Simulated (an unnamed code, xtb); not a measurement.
**Two isomers of C3H5Br2FSi**

Structure a: `C=C(C)[Si](F)(Br)Br`, a singlet. Structure b: `C=CC[Si](F)(Br)Br`, a singlet. Both are isolated molecules in the gas phase, relaxed with PBE-D3(BJ)/def2-SVP; each stands in its lowest conformer found.

a (Å):

```yaml
atoms:
  - { symbol: C, position_ang: [-0.4187, -0.6018, 0.0940] }
  - { symbol: C, position_ang: [0.8878, -0.9120, 0.2467] }
  - { symbol: C, position_ang: [1.4165, -1.8782, 1.2729] }
  - { symbol: Br, position_ang: [3.5629, 1.1591, 0.2285] }
  - { symbol: Br, position_ang: [3.1911, -1.5607, -2.1451] }
  - { symbol: F, position_ang: [1.2846, 0.9204, -1.9150] }
  - { symbol: Si, position_ang: [2.0921, -0.0746, -0.9017] }
  - { symbol: H, position_ang: [-1.1910, -1.0589, 0.7384] }
  - { symbol: H, position_ang: [-0.7642, 0.1116, -0.6708] }
  - { symbol: H, position_ang: [1.9603, -2.7162, 0.7877] }
  - { symbol: H, position_ang: [2.1433, -1.3816, 1.9501] }
  - { symbol: H, position_ang: [0.5980, -2.3019, 1.8882] }
```

b (Å):

```yaml
atoms:
  - { symbol: C, position_ang: [1.6003, 1.4083, -1.9855] }
  - { symbol: C, position_ang: [1.8760, 0.5928, -0.9522] }
  - { symbol: C, position_ang: [0.9829, -0.5107, -0.4661] }
  - { symbol: Br, position_ang: [1.4489, 0.5219, 2.7299] }
  - { symbol: Br, position_ang: [-1.4024, 1.5847, 0.7186] }
  - { symbol: F, position_ang: [-0.7973, -1.3537, 1.6163] }
  - { symbol: Si, position_ang: [0.0481, -0.0550, 1.0989] }
  - { symbol: H, position_ang: [2.2884, 2.2183, -2.2712] }
  - { symbol: H, position_ang: [0.6791, 1.2959, -2.5812] }
  - { symbol: H, position_ang: [2.8032, 0.7516, -0.3734] }
  - { symbol: H, position_ang: [0.2119, -0.7824, -1.2186] }
  - { symbol: H, position_ang: [1.5562, -1.4314, -0.2193] }
```

Runs give these differences E(b) − E(a): GFN2-xTB +0.100 eV; HF/STO-3G +0.086 eV (at GFN2-xTB geometries); r2SCAN-D4/def2-SVP +0.070 eV (at GFN2-xTB geometries).

Question: Estimate E(b) − E(a) at the level CCSD(T)/def2-SVP + ΔMP2/def2-TZVPP.

Answer: Too close to call at this level: CCSD(T)/def2-SVP + ΔMP2/def2-TZVPP gives E(b) − E(a) = +0.026 eV.

Level by level:

```
                             level             geometry  E(b) − E(a) (eV)  departure from the last row (eV)  job, with rough time for the two
                          GFN2-xTB             GFN2-xTB              +0.100                            +0.074                      optimisation
                         HF/STO-3G             GFN2-xTB              +0.086                            +0.060               single point, 0.8 s
                r2SCAN-D4/def2-SVP             GFN2-xTB              +0.070                            +0.043               single point, 5.7 s
               PBE-D3(BJ)/def2-SVP  PBE-D3(BJ)/def2-SVP              +0.058                            +0.032                optimisation, 38 s
                       HF/def2-SVP  PBE-D3(BJ)/def2-SVP              +0.060                            +0.034           part of the CCSD(T) run
                      MP2/def2-SVP  PBE-D3(BJ)/def2-SVP              +0.069                            +0.043           part of the CCSD(T) run
                  CCSD(T)/def2-SVP  PBE-D3(BJ)/def2-SVP              +0.064                            +0.037                      single point
CCSD(T)/def2-SVP + ΔMP2/def2-TZVPP  PBE-D3(BJ)/def2-SVP              +0.026                                               single point, 3.3 min
```

As drawn, both hold the same kinds of bond in the same numbers. Structure a has 1 methyl group, b 0.

The largest departure from CCSD(T)/def2-SVP + ΔMP2/def2-TZVPP is that of GFN2-xTB, 0.074 eV. The last row adds to CCSD(T) the change of the MP2 difference between the two basis sets, here −0.037 eV.

With thermal terms from frequencies at re-optimised GFN2-xTB minima (ideal gas, soft modes damped towards free rotors, one conformer each, 298.15 K, 1 atm): on the last row, ΔE + ΔZPE = +0.021, ΔH = +0.017, ΔG = +0.021 eV.

The correlated steps freeze 27 core orbitals; the filled d shell of Br is correlated, in a basis made for valence electrons. Run with the unnamed code, xtb 6.7.1; the last row on 4 threads of Arm Neoverse V1 on a shared host.

Wall-clock times with 12 atoms in the input: unnamed code (10 runs), 0.4 to 80 s each. They ran on 4 threads of Arm Neoverse V1. Each time covers all that its run computed. The machines were shared, so the times are rough. The unnamed code was a development build.
